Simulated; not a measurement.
`CC(C)([SiH3])S` + `CC(=N)[SiH3]` → `C/C([SiH3])=N\[SiH3]` + `CC(C)S`  (ligand exchange at the Si–C bond)

Isolated molecules relaxed with PBE0-D4/def2-TZVP; ΔE leaves out vibrations. CCSD(T)/CBS is the MP2 limit (def2-TZVPP, def2-QZVPP) plus CCSD(T) − MP2 in def2-TZVPP, frozen cores. Each species was taken in one conformer, which may not be the lowest.

```csv
level,ΔE (kJ/mol)
SCS-MP2/def2-TZVPP,-40.6
CCSD(T)/def2-TZVPP,-36.8
```

(1) What does CCSD(T)/CBS give? (An estimate is asked.)

Largest T1 diagnostic among the species: 0.013.

Answers

(1) Computed: -37.5 kJ/mol. The listed levels differ from it by -3.1, 0.7 kJ/mol.

The D4 term adds +6.7 kJ/mol with B3LYP and +3.4 kJ/mol with PBE0; it sums over pairs of atoms, weighted by their polarisabilities, and B3LYP, whose exchange is more repulsive, gets the larger term. In def2-TZVPP, CCSD(T) changes the Hartree–Fock value by +24.4 kJ/mol (the triples alone add +3.1 kJ/mol) and MP2 changes it by +25.1 kJ/mol.

B3LYP here is the variant with VWN-RPA as its local correlation; programs differ in this.

CCSD(T)/CBS has its own doubt, a few kJ/mol and more with outer-core shells, so smaller differences from it don't rank the levels.

Wall-clock times of runs on species here: PBE0-D4/def2-TZVP vibrational analysis (2 runs), 93 s to 3.3 min each. They ran on 2 to 4 threads of Arm Neoverse V1 (where recorded). Some shared hosts; development build.
